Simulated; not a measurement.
Calculated with an electronic-structure code (gas phase, PBE0-D4/def2-TZVP geometries, no zero-point term in ΔE). CBS: MP2 limit from def2 TZ/QZ plus the TZ coupled-cluster correction, frozen cores. This one scheme is used for every species. DFT in def2-TZVPP. Elements past krypton have def2 core potentials. For In outer-core shells are correlated without core-valence functions, which leaves a few kJ/mol of doubt a bond. Each species was taken in one conformer, which may not be the lowest.

Consider the formal exchange of groups at a C–Si bond: `CC[SiH]` + `[F][InH][SH]` → `C[CH2][In]([F])[SH]` + `[SiH2]`.

`CC[SiH]`:

```xyz
9

C     0.006    0.962   -0.069
C     0.379   -0.431    0.422
Si   -0.763   -1.907    0.120
H     0.822    1.677    0.067
H    -0.858    1.351    0.475
H    -0.259    0.945   -1.128
H     0.714   -0.416    1.465
H     1.263   -0.803   -0.140
H    -1.304   -1.377   -1.212
```

`[F][InH][SH]`:

```xyz
5

F     0.515    1.773   -0.384
In    0.378   -0.167   -0.582
S    -0.955   -0.984    1.184
H     1.180   -0.881   -1.892
H    -1.118    0.258    1.674
```

`C[CH2][In]([F])[SH]`:

Z-matrix (Å, degrees):
```
C
C 1 1.520
H 1 1.093 2 112.1
H 1 1.094 2 110.8 3 -119.6
H 1 1.093 2 112.1 3 120.8
In 2 2.146 1 114.7 3 -60.4
H 2 1.093 1 111.8 3 59.9
H 2 1.093 1 111.8 3 179.4
S 6 2.375 2 134.0 1 -0.1
F 6 1.960 2 117.7 1 179.8
H 9 1.344 6 93.1 2 -0.0
```

`[SiH2]`:

Cartesian coordinates in Å:
```
Si -0.127 -0.684 0.150
H -0.837 0.628 0.468
H 0.964 0.056 -0.618
```

**Question.** Is it downhill or uphill in electronic energy at CCSD(T)/CBS, and by how much? (An estimate is asked.)

**Answer.** The program gave: Uphill: ΔE = +0.09 eV.

**Question.** What do these levels give: r2SCAN, CAM-B3LYP, SCS-MP2/def2-TZVPP, CCSD/def2-TZVPP, HF/def2-QZVPP, MP2/def2-QZVPP? (Estimate.)

**Answer.** Computed: r2SCAN 0.22, CAM-B3LYP 0.19, SCS-MP2/def2-TZVPP 0.07, CCSD/def2-TZVPP 0.09, HF/def2-QZVPP 0.17, MP2/def2-QZVPP 0.07 eV.

**Question.** What do rigid-rotor, harmonic-oscillator terms from PBE0-D4/def2-TZVP frequencies (298.15 K, 1 bar) make of the CCSD(T)/CBS value? (Estimate.)

**Answer.** Computed: ΔZPE = -0.01 eV, ΔH = +0.11 eV, ΔS = 2 J/(mol·K), ΔG = +0.10 eV. Modes under 50 cm⁻¹ make the entropy rough.

Largest T1 diagnostic among the species: 0.016.

In def2-TZVPP, CCSD(T) changes the Hartree–Fock value by −0.08 eV (the triples alone add −0.00 eV) and MP2 changes it by −0.10 eV. Leaving LDA and LC-ωPBE aside and taking each functional with its dispersion term where it has one, the values, not all of them listed here, spread over 0.13 eV, from B2PLYP to B97M-V. LDA lies +0.10 eV from PBE without D4. From BLYP to BHLYP (50 % exact exchange), in def2-TZVPP and without D4, ΔE moves by +0.04 eV.

Wall times of runs on species here (3 to 11 atoms): PBE0-D4/def2-TZVPP single point (4 runs), 0.25 to 7 s each on 2 to 4 threads; LC-wPBE/def2-TZVPP single point, 2.2 s on 2 threads; CCSD(T)/def2-QZVPP single point (2 runs), 2.1 to 14 s each on 2 threads, plus one NVIDIA H100 GPU for one of the runs; CCSD(T)/def2-TZVPP single point (4 runs), 0.35 s to 9.9 min each on 2 to 4 threads, plus one NVIDIA H100 GPU for one of the runs; MP2/def2-QZVPP single point (2 runs), 11 to 47 s each on 2 to 4 threads; PBE0-D4/def2-TZVP vibrational analysis (4 runs), 0.9 s to 6.2 min each on 2 to 4 threads. The processor was AMD EPYC 7R13 (where recorded). Some hosts and some GPUs were shared, and the program was a development build.
